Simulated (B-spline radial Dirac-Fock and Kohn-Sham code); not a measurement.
# Magnetic form factor of the 5f shell of Fm¹⁸⁺

System: Fm¹⁸⁺, [Xe] 4f14 5d10 5f2 6s2.

Method: relativistic Hartree-Fock (Dirac-Fock) wave functions, averaged over the configuration. Computed with a B-spline atomic structure program. ⟨j_K⟩ is the integral of the 5f radial density with the spherical Bessel function j_K(4πsr), s = sin θ/λ.

Hund's rules give S = 1, L = 5, J = 4 for 5f2, so g = 0.800, and the dipole approximation is F = ⟨j0⟩ + C₂⟨j2⟩ with C₂ = (2 − g)/g = 1.500.

| s (Å⁻¹) | ⟨j0⟩ | ⟨j2⟩ | ⟨j4⟩ | ⟨j6⟩ | F (dipole) |
| --- | --- | --- | --- | --- | --- |
| 0 | 1.0000 | 0.0000 | 0.0000 | 0.0000 | 1.0000 |
| 0.05 | 0.9863 | 0.0054 | 0.0000 | 0.0000 | 0.9945 |
| 0.1 | 0.9464 | 0.0212 | 0.0002 | 0.0000 | 0.9782 |
| 0.15 | 0.8829 | 0.0457 | 0.0008 | 0.0000 | 0.9515 |
| 0.2 | 0.8004 | 0.0765 | 0.0024 | 0.0000 | 0.9151 |
| 0.25 | 0.7043 | 0.1105 | 0.0055 | 0.0002 | 0.8701 |
| 0.3 | 0.6005 | 0.1448 | 0.0106 | 0.0005 | 0.8176 |
| 0.35 | 0.4948 | 0.1763 | 0.0178 | 0.0010 | 0.7592 |
| 0.4 | 0.3924 | 0.2026 | 0.0273 | 0.0021 | 0.6964 |
| 0.45 | 0.2978 | 0.2221 | 0.0387 | 0.0037 | 0.6309 |
| 0.5 | 0.2140 | 0.2337 | 0.0515 | 0.0062 | 0.5645 |
| 0.6 | 0.0853 | 0.2332 | 0.0790 | 0.0138 | 0.4352 |
| 0.7 | 0.0093 | 0.2066 | 0.1036 | 0.0250 | 0.3192 |
| 0.8 | -0.0233 | 0.1644 | 0.1205 | 0.0388 | 0.2232 |
| 0.9 | -0.0265 | 0.1176 | 0.1272 | 0.0530 | 0.1499 |
| 1 | -0.0139 | 0.0747 | 0.1238 | 0.0658 | 0.0981 |
| 1.1 | 0.0041 | 0.0404 | 0.1124 | 0.0752 | 0.0647 |
| 1.2 | 0.0211 | 0.0162 | 0.0959 | 0.0805 | 0.0454 |
| 1.4 | 0.0413 | -0.0055 | 0.0586 | 0.0785 | 0.0331 |
| 1.6 | 0.0429 | -0.0046 | 0.0276 | 0.0646 | 0.0361 |

Radial moments of the shell: ⟨r²⟩ = 0.7457, ⟨r⁴⟩ = 0.8277, ⟨r⁶⟩ = 1.259 in powers of bohr.
